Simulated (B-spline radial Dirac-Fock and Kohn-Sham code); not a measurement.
# Md: eigenvalues, ΔSCF and the reference

System: atomic mendelevium, configuration [Rn] 5f12 7s2 7p1 (not the ground configuration).

The density-functional columns are spherical, spin-unpolarised Dirac-Kohn-Sham results without Breit or QED terms: −ε is minus the orbital energy of the initial state and ΔSCF the difference of two total energies. The reference in the last column comes from multi-electron Dirac-Fock with separately optimised hole states, Breit and Lamb-shift corrections added in first order. All numbers are from a radial atomic solver, in eV; a selection of levels is shown. The Kohn-Sham columns are given as differences from the reference. For the 1s level of heavy atoms much of the gap between ΔSCF and the reference is the Breit and QED part, -1027.9 eV here; for other levels the error of the functional can be larger.

```tsv
level	LDA −ε − DF	LDA ΔSCF − DF	Dirac-Fock
1s	+133.3	+1037.1	145535.0
2s	-180.8	-6.1	28410.9
2p1/2	-86.2	+147.8	27451.6
2p3/2	-155.5	+12.4	21369.2
3s	-125.2	-74.5	7460.6
3p1/2	-95.3	-39.3	7023.0
3p3/2	-100.5	-55.1	5576.6
3d3/2	-74.4	-18.5	4905.6
3d5/2	-78.6	-26.1	4632.8
4s	-74.9	-54.1	2044.0
4p1/2	-62.4	-41.3	1840.3
4p3/2	-60.9	-42.6	1442.6
4d3/2	-44.9	-26.2	1123.8
4d5/2	-44.6	-26.7	1053.6
5s	-29.2	-19.4	489.2
5p1/2	-23.1	-13.5	403.1
5p3/2	-25.4	-16.7	301.2
5d3/2	-15.2	-7.0	173.7
5d5/2	-15.3	-7.3	158.4
5f	-3.9	+2.7	16.80
6s	-9.3	-3.2	77.95
6p1/2	-5.0	+0.7	49.41
6p3/2	-4.3	+0.8	32.18
7s	-1.2	+1.7	7.74
7p	-1.6	+0.4	3.73
```

Values without a named source are computed, but for edge energies of neutral atoms, which are taken from tables.
